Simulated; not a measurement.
Reactions of C₄H₆Si (`C#CC=C[SiH3]`).

Computed with an electronic-structure code on PBE0-D4/def2-TZVP structures; ΔE is electronic, products minus reactants. CBS: MP2 limit from def2 TZ/QZ plus the TZ coupled-cluster correction, frozen cores. This one scheme is used for every species. Double bonds are as drawn, so ΔE can hold a change between cis and trans. DFT in def2-TZVPP. B3LYP here is the variant with VWN-RPA as its local correlation; programs differ in this. Elements past krypton have def2 core potentials. For Sn outer-core shells are correlated without core-valence functions, which leaves a few kJ/mol of doubt a bond. One conformer a species, not always the lowest.

```tsv
reaction	CCSD(T)/CBS(def2) (kJ/mol)
`C#C/C=C\[SiH3]` + `COB(O)S` → `COB(S)O[SiH3]` + `C#CC=C`	?
`C#C/C=C\[SiH3]` → `C=CC1=C[SiH2]1`	-8
`C#C/C=C\[SiH3]` + CH₃OH → `C#COC` + `C=C[SiH3]`	79
`C#C/C=C\[SiH3]` + `[NH2][SnH2][OH]` → `C#C[O][SnH2][NH2]` + `C=C[SiH3]`	53
`C#C/C=C\[SiH3]` + `CSCS` → `CSCS[SiH3]` + `C#CC=C`	-61
`C#C/C=C\[SiH3]` + H–F → `C#C/C=C/F` + SiH₄	81
`C#C/C=C\[SiH3]` + H₂ → `C#CC=C` + SiH₄	?
```

(1) Fill in the missing values. (Best estimate.)

Largest T1 diagnostic: 0.014, for `C#C[O][SnH2][NH2]`.

Results:

(1) The program gave: `C#C/C=C\[SiH3]` + `COB(O)S` → `COB(S)O[SiH3]` + `C#CC=C`: -87.8 kJ/mol; `C#C/C=C\[SiH3]` + H₂ → `C#CC=C` + SiH₄: -21.6 kJ/mol.

Wall-clock times of runs on species here (2 to 13 atoms): PBE0-D4/def2-TZVPP single point (16 runs), 0.05 to 6 s each on 2 to 4 threads, plus one NVIDIA H100 GPU for one of the runs; PBE0-D4/def2-TZVP vibrational analysis (11 runs), 0.15 s to 3.7 min each on 2 to 4 threads. They ran on various AMD EPYC and Arm Neoverse processors (where recorded). Some hosts and some GPUs were shared, and the program was a development build.
